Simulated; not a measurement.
Ionisation ladder of berkelium, from Bk22+ to Bk43+. Each ion is in the ground configuration listed by NIST, and IE = E(next ion) - E(this ion). All-electron calculation, scalar-relativistic Kohn-Sham, PBE, spin-polarised, spherical densities, finite nucleus; open shells are filled with parallel spins first (spin-orbit coupling, left out, can overturn this in heavy ions); Fermi nuclear charge, rms radius 5.82 fm (estimated from 0.836 A^(1/3) + 0.57 fm). Program: a radial shooting solver on a logarithmic mesh with Libxc functionals.

| species | configuration | E (hartree) | IE, Delta-SCF (eV) | -e(HOMO) (eV) | HOMO | <r> HOMO (bohr) | IE, NIST (eV) | kind | error (eV) |
|---|---|---|---|---|---|---|---|---|---|
| Bk22+ | [Xe] 4f14 5d7 | -31879.4792 | 594.31 | 579.50 | 5d down | 0.714 | 590 | theory | +4.3 |
| Bk23+ | [Xe] 4f14 5d6 | -31857.6386 | 624.88 | 609.99 | 5d down | 0.708 | 621 | theory | +3.9 |
| Bk24+ | [Xe] 4f14 5d5 | -31834.6749 | 664.44 | 649.00 | 5d up | 0.701 | 652 | theory | +12.4 |
| Bk25+ | [Xe] 4f14 5d4 | -31810.2572 | 696.41 | 680.85 | 5d up | 0.695 | 700 | theory | -3.6 |
| Bk26+ | [Xe] 4f14 5d3 | -31784.6646 | 728.64 | 712.97 | 5d up | 0.689 | 733 | theory | -4.4 |
| Bk27+ | [Xe] 4f14 5d2 | -31757.8875 | 761.09 | 745.34 | 5d up | 0.683 | 768 | theory | -6.9 |
| Bk28+ | [Xe] 4f14 5d1 | -31729.9179 | 793.71 | 777.90 | 5d up | 0.677 | 800 | theory | -6.3 |
| Bk29+ | [Xe] 4f14 | -31700.7498 | 979.16 | 962.30 | 5p | 0.622 | 960 | theory | +19.2 |
| Bk30+ | [Kr] 4d10 4f14 5s2 5p5 | -31664.7663 | 1014.5 | 997.70 | 5p down | 0.618 | 1000 | theory | +14.5 |
| Bk31+ | [Kr] 4d10 4f14 5s2 5p4 | -31627.4830 | 1049.9 | 1033.1 | 5p down | 0.614 | 1040 | theory | +9.9 |
| Bk32+ | [Kr] 4d10 4f14 5s2 5p3 | -31588.9003 | 1094.0 | 1076.7 | 5p up | 0.610 | 1080 | theory | +14.0 |
| Bk33+ | [Kr] 4d10 4f14 5s2 5p2 | -31548.6964 | 1130.3 | 1113.1 | 5p up | 0.606 | 1200 | theory | -69.7 |
| Bk34+ | [Kr] 4d10 4f14 5s2 5p1 | -31507.1570 | 1166.6 | 1149.4 | 5p up | 0.603 | 1240 | theory | -73.4 |
| Bk35+ | [Kr] 4d10 4f14 5s2 | -31464.2835 | 1363.6 | 1344.7 | 5s | 0.552 | 1360 | theory | +3.6 |
| Bk36+ | [Kr] 4d10 4f14 5s1 | -31414.1717 | 1406.7 | 1387.6 | 5s up | 0.549 | 1410 | theory | -3.3 |
| Bk37+ | [Kr] 4d10 4f14 | -31362.4759 | 1671.4 | 1637.3 | 4f | 0.307 | 1550 | theory | +121.4 |
| Bk38+ | [Kr] 4d10 4f13 | -31301.0540 | 1741.4 | 1706.9 | 4f down | 0.304 | 1630 | theory | +111.4 |
| Bk39+ | [Kr] 4d10 4f12 | -31237.0585 | 1812.4 | 1777.4 | 4f down | 0.301 | 1720 | theory | +92.4 |
| Bk40+ | [Kr] 4d10 4f11 | -31170.4537 | 1884.4 | 1848.9 | 4f down | 0.298 | 1800 | theory | +84.4 |
| Bk41+ | [Kr] 4d10 4f10 | -31101.2048 | 1957.2 | 1921.4 | 4f down | 0.296 | 1890 | theory | +67.2 |
| Bk42+ | [Kr] 4d10 4f9 | -31029.2776 | 2031.0 | 1994.8 | 4f down | 0.293 | 1970 | theory | +61.0 |
| Bk43+ | [Kr] 4d10 4f8 | -30954.6390 | 2105.7 | 2069.0 | 4f down | 0.291 | 2050 | theory | +55.7 |

Reference values: NIST Atomic Spectra Database (exp. = measured, semi-emp. = semi-empirical, theory = theoretical value adopted there). The ionisation energy per charge of the ion left behind rises most, in proportion, at Bk29+ ([Xe] 4f14), from 27.369 to 32.639 eV. Open shells are spherical and high-spin; term and fine-structure splittings are not resolved. Spin-orbit splitting is averaged out at the scalar-relativistic level.

Timing: 23 timed runs behind this needed 0.19 to 0.27 s of wall time each (median 0.23 s), on one thread (processor not recorded).
